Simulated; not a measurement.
Exchange energies: the exact (Fock) value of the Kohn-Sham orbitals and density-functional approximations, as 100 (|E| - |E exact|)/|E exact|, negative where the magnitude is too small. Species: Be [He] 2s2; As [Ar] 3d10 4s2 4p3. All-electron calculation, non-relativistic Kohn-Sham, PBE, spin-polarised, spherical densities, point nucleus. Program: a radial shooting solver on a logarithmic mesh with Libxc functionals. Every spin shell is full or empty, so the densities are truly spherical. Functionals are evaluated on that one density, not self-consistently.

| functional | Be | As |
|---|---|---|
| exact (hartree) | -2.65953 | -81.3857 |
| LDA | -13.15 | -5.61 |
| PBE | -0.98 | -0.29 |
| PBEsol | -5.37 | -2.48 |
| PW86 | +0.74 | +0.22 |
| AM05 | -10.31 | -5.13 |
| G96 | -0.18 | +0.43 |
| SCAN | -0.17 | +0.33 |
| r2SCAN | -0.22 | +0.07 |

Cost: of two timed runs behind this, the shorter needed 0.07 s of wall time and the longer 0.18 s, on one thread (processor not recorded).
